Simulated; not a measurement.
Coupled-cluster diagnostics for the cluster V2B2.

Geometry of the singlet (r2SCAN-D4/def2-SVP):

```xyz
4

V    -0.852    0.845    0.384
V     0.653    0.123    1.070
B     0.515    0.080   -1.046
B    -0.316   -1.048   -0.408
```

Correlated methods freeze 12 core orbitals; core or outer-core shells of V are correlated, in sets that lack core-valence functions. The geometry of the singlet was relaxed on an unsound state (restricted singlet, unstable towards broken spin symmetry at other levels and untested here). At PBE0-D4/def2-TZVP a triplet of charge 0 lies 0.74 eV below the restricted singlet, each at its own geometry. That triplet is doubtful there (⟨S²⟩ 3.74, where a pure state has 2.00). The structure comes from a short search, and lower isomers may exist.

Task: Estimate the CCSD(T) correlation energy, the shares of MP2 and (T), T1 and the reference's ⟨S²⟩ for: charge 0, singlet, own geometry in def2-TZVPP; and the rough time on 4 threads of AMD EPYC 9R45 on a shared host.

Result: 
```
                          state       basis  correlation (eV)  MP2 share (%)  (T) share (%)     T1  ⟨S²⟩ (pure)  wall time                                                            remarks
charge 0, singlet, own geometry  def2-TZVPP           -40.310           94.8            9.6  0.145  0.00 (0.00)       43 s  flagged by the program, large T1 (0.145), restricted SCF unstable
```
Customary marks for T1 are 0.02 (closed shells), 0.045 (open shells) and about 0.05 (3d metals). T1 exceeds 0.02 in 1 of 1 rows and 0.045 in 1; the higher it lies, the less the single-reference result can be trusted.
